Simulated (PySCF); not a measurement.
**Atomic charges against the basis set**

Compound: C3H10BN.
Structure used (PBE0-D3(BJ)/def2-SVP), in Å, numbered top down from 1:
```
atom  x, y, z in Å
B1    -2.0677   -0.1745    0.1054
N2    -0.6907    0.6326   -0.2289
C3     0.4752   -0.2017   -0.4690
C4     1.2860   -0.6486    0.6933
C5     1.8551    0.3471   -0.2822
H6    -2.9167    0.6978    0.2537
H7    -2.2757   -0.8849   -0.8720
H8    -1.8474   -0.8115    1.1273
H9    -0.8630    1.2194   -1.0480
H10   -0.5071    1.2779    0.5416
H11    0.2850   -0.9130   -1.2764
H12    1.6616   -1.6742    0.6912
H13    0.9864   -0.2884    1.6818
H14    2.6360    0.0246   -0.9755
H15    1.9561    1.3854    0.0498
```

PBE0 throughout (PySCF), one geometry, spherical d and f functions. Geometry: PBE0-D3(BJ)/def2-SVP, one conformer, isolated molecule. Atoms taken as equivalent share a column and are averaged. The first 7 of 9 kinds of atom are listed.

Mulliken charges (e):

```tsv
basis	functions	B1	N2	C3	C4/C5	H6/H7/H8	H9/H10	H11
STO-3G	35	-0.041	-0.322	+0.002	-0.173	-0.114	+0.257	+0.125
6-31G	65	-0.010	-0.735	-0.030	-0.349	-0.089	+0.368	+0.226
pcSseg-0	65	-0.206	-0.785	-0.145	-0.452	-0.022	+0.371	+0.289
6-31G*	90	-0.124	-0.680	-0.005	-0.383	-0.072	+0.383	+0.222
cc-pVDZ	120	-0.233	+0.075	-0.072	-0.049	-0.083	+0.130	+0.063
def2-SVP	120	-0.223	-0.013	-0.088	-0.080	-0.076	+0.160	+0.087
pcSseg-1	135	-0.102	-0.348	-0.108	-0.204	-0.075	+0.226	+0.158
6-311+G(2d,p)	195	-0.174	-0.468	+0.227	-0.343	-0.051	+0.303	+0.132
aug-cc-pVDZ	205	-2.312	-0.500	+1.311	+0.893	+0.663	+0.123	-0.639
def2-TZVP	215	-0.330	-0.205	-0.081	-0.226	-0.041	+0.258	+0.145
IGLO-III	275	-0.022	-0.442	+0.098	-0.240	-0.106	+0.286	+0.126
cc-pVTZ	290	-0.414	+0.088	-0.001	-0.224	-0.031	+0.136	+0.134
pcSseg-2	320	+0.035	-0.209	-0.040	-0.076	-0.116	+0.161	+0.093
```

IAO charges (e):

```json
{"basis": "STO-3G", "functions": "35", "B1": "-0.294", "N2": "-0.236", "C3": "-0.060", "C4/C5": "-0.270", "H6/H7/H8": "-0.052", "H9/H10": "+0.262", "H11": "+0.163"}
{"basis": "6-31G", "functions": "65", "B1": "-0.384", "N2": "-0.277", "C3": "-0.044", "C4/C5": "-0.303", "H6/H7/H8": "-0.030", "H9/H10": "+0.291", "H11": "+0.175"}
{"basis": "pcSseg-0", "functions": "65", "B1": "-0.398", "N2": "-0.268", "C3": "-0.049", "C4/C5": "-0.302", "H6/H7/H8": "-0.028", "H9/H10": "+0.289", "H11": "+0.177"}
{"basis": "6-31G*", "functions": "90", "B1": "-0.365", "N2": "-0.267", "C3": "-0.030", "C4/C5": "-0.292", "H6/H7/H8": "-0.036", "H9/H10": "+0.284", "H11": "+0.167"}
{"basis": "cc-pVDZ", "functions": "120", "B1": "-0.396", "N2": "-0.261", "C3": "-0.029", "C4/C5": "-0.295", "H6/H7/H8": "-0.029", "H9/H10": "+0.286", "H11": "+0.168"}
{"basis": "def2-SVP", "functions": "120", "B1": "-0.386", "N2": "-0.256", "C3": "-0.027", "C4/C5": "-0.286", "H6/H7/H8": "-0.033", "H9/H10": "+0.285", "H11": "+0.164"}
{"basis": "pcSseg-1", "functions": "135", "B1": "-0.391", "N2": "-0.263", "C3": "-0.031", "C4/C5": "-0.293", "H6/H7/H8": "-0.030", "H9/H10": "+0.285", "H11": "+0.167"}
{"basis": "6-311+G(2d,p)", "functions": "195", "B1": "-0.397", "N2": "-0.273", "C3": "-0.033", "C4/C5": "-0.304", "H6/H7/H8": "-0.028", "H9/H10": "+0.292", "H11": "+0.171"}
{"basis": "aug-cc-pVDZ", "functions": "205", "B1": "-0.399", "N2": "-0.268", "C3": "-0.033", "C4/C5": "-0.304", "H6/H7/H8": "-0.028", "H9/H10": "+0.291", "H11": "+0.171"}
{"basis": "def2-TZVP", "functions": "215", "B1": "-0.395", "N2": "-0.273", "C3": "-0.032", "C4/C5": "-0.304", "H6/H7/H8": "-0.029", "H9/H10": "+0.292", "H11": "+0.171"}
{"basis": "IGLO-III", "functions": "275", "B1": "-0.396", "N2": "-0.274", "C3": "-0.033", "C4/C5": "-0.305", "H6/H7/H8": "-0.028", "H9/H10": "+0.292", "H11": "+0.172"}
{"basis": "cc-pVTZ", "functions": "290", "B1": "-0.397", "N2": "-0.273", "C3": "-0.032", "C4/C5": "-0.305", "H6/H7/H8": "-0.028", "H9/H10": "+0.292", "H11": "+0.171"}
{"basis": "pcSseg-2", "functions": "320", "B1": "-0.394", "N2": "-0.274", "C3": "-0.032", "C4/C5": "-0.304", "H6/H7/H8": "-0.029", "H9/H10": "+0.292", "H11": "+0.171"}
```

Hirshfeld charges (e):

| basis | functions | B1 | N2 | C3 | C4/C5 | H6/H7/H8 | H9/H10 | H11 |
| --- | --- | --- | --- | --- | --- | --- | --- | --- |
| STO-3G | 35 | -0.089 | +0.038 | +0.053 | -0.041 | -0.129 | +0.141 | +0.046 |
| 6-31G | 65 | -0.111 | -0.009 | +0.030 | -0.079 | -0.114 | +0.155 | +0.064 |
| pcSseg-0 | 65 | -0.114 | +0.003 | +0.039 | -0.074 | -0.118 | +0.152 | +0.059 |
| 6-31G* | 90 | -0.111 | -0.013 | +0.027 | -0.079 | -0.112 | +0.155 | +0.064 |
| cc-pVDZ | 120 | -0.107 | -0.019 | +0.029 | -0.081 | -0.112 | +0.158 | +0.063 |
| def2-SVP | 120 | -0.112 | -0.019 | +0.030 | -0.083 | -0.112 | +0.160 | +0.063 |
| pcSseg-1 | 135 | -0.097 | -0.035 | +0.026 | -0.083 | -0.111 | +0.157 | +0.065 |
| 6-311+G(2d,p) | 195 | -0.089 | -0.053 | +0.015 | -0.086 | -0.107 | +0.158 | +0.069 |
| aug-cc-pVDZ | 205 | -0.095 | -0.055 | +0.015 | -0.090 | -0.104 | +0.158 | +0.070 |
| def2-TZVP | 215 | -0.096 | -0.049 | +0.018 | -0.087 | -0.107 | +0.159 | +0.068 |
| IGLO-III | 275 | -0.095 | -0.055 | +0.016 | -0.089 | -0.105 | +0.160 | +0.069 |
| cc-pVTZ | 290 | -0.098 | -0.045 | +0.021 | -0.087 | -0.108 | +0.160 | +0.068 |
| pcSseg-2 | 320 | -0.096 | -0.055 | +0.017 | -0.089 | -0.105 | +0.160 | +0.069 |

Some averages cover members that differ in this geometry, most widely: C4/C5, Mulliken in aug-cc-pVDZ +0.797 to +0.990; H6/H7/H8, Mulliken in aug-cc-pVDZ +0.611 to +0.704; H9/H10, Mulliken in aug-cc-pVDZ +0.095 to +0.151; C4/C5, Mulliken in cc-pVTZ -0.248 to -0.201 e.

Task: Which scheme is steadiest as the basis changes?

Result: Largest range over the bases for any column: Hirshfeld 0.09 e, IAO 0.10 e, Mulliken 2.35 e. Hirshfeld charges move least and Mulliken charges most, counted in e. Without the minimal STO-3G basis the ranges are Hirshfeld 0.06, IAO 0.03, Mulliken 2.35 e.

Task: How much do the charges still move between the two largest bases, cc-pVTZ and pcSseg-2?

Result: At most, over all atoms: Mulliken 0.449 e, IAO 0.003 e, Hirshfeld 0.010 e.

Task: What do the same runs give for the total energy, the frontier levels and the dipole moment?

Result: 
```
        basis  energy (Eh)  HOMO (eV)  LUMO (eV)  μ (D)
       STO-3G    -197.2309      -5.41       6.63   6.02
        6-31G    -199.5922      -7.31       1.55   5.80
     pcSseg-0    -199.1896      -7.56       1.15   6.04
       6-31G*    -199.6455      -7.34       1.64   5.67
      cc-pVDZ    -199.6624      -7.48       1.02   5.57
     def2-SVP    -199.5121      -7.49       1.00   5.65
     pcSseg-1    -199.6271      -7.62       0.62   5.67
6-311+G(2d,p)    -199.7101      -7.64      -0.20   5.46
  aug-cc-pVDZ    -199.6756      -7.62      -0.45   5.41
    def2-TZVP    -199.7253      -7.63       0.46   5.47
     IGLO-III    -199.7325      -7.65       0.10   5.44
      cc-pVTZ    -199.7234      -7.63       0.50   5.47
     pcSseg-2    -199.7287      -7.64       0.02   5.47
```

The dipole is fixed by the density alone, so its range of 0.63 D shows that the density itself changes with the basis, not only its division among atoms.

Cost: 13 timed runs behind this (inputs of 15 atoms) took 2.9 to 52 s of wall time each (median 21 s), on one thread of Arm Neoverse N1 or Arm Neoverse V2. Of these: PBE0/STO-3G NMR shielding, 2.9 s; PBE0/6-31G NMR shielding, 5.5 s; PBE0/cc-pVDZ NMR shielding, 10 s; PBE0/aug-cc-pVDZ NMR shielding, 24 s; PBE0/IGLO-III NMR shielding, 36 s; PBE0/pcSseg-2 NMR shielding, 52 s. The times give a sense of scale, and aren't a controlled comparison. The hosts were shared with other jobs, which can slow a run.
